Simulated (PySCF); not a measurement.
Series: closo-carboranes with the two carbons farthest apart. Gas-phase values, no solvent. Each species was relaxed from one start; no search for lower structures was made at this level.

The dipole moment from two functionals at the same geometries (PBE0-D3(BJ)/def2-SVP), both in PySCF: PBE-D3(BJ)/def2-SVP and PBE0-D3(BJ)/def2-SVP. 

```json
[
 {"species": "closo-1,5-C2B3H5", "PBE-D3(BJ)/def2-SVP (D)": "0.00", "PBE0-D3(BJ)/def2-SVP (D)": "0.00"},
 {"species": "closo-1,10-C2B8H10", "PBE-D3(BJ)/def2-SVP (D)": "0.00", "PBE0-D3(BJ)/def2-SVP (D)": "0.00"},
 {"species": "closo-1,12-C2B10H12", "PBE-D3(BJ)/def2-SVP (D)": "0.00", "PBE0-D3(BJ)/def2-SVP (D)": "0.00"}
]
```

Over these rows, drawn at random from the members with no instability flagged (it was tested for open shells, ions and some series alone), PBE minus PBE0-D3(BJ): mean 0.00 D, from 0.00 D to 0.00 D. With the carbons at opposite vertices, all three cages have no dipole by symmetry (D3h, D4d and D5d, in the order listed), so these zeros say nothing about how closely the two functionals agree for polar molecules.
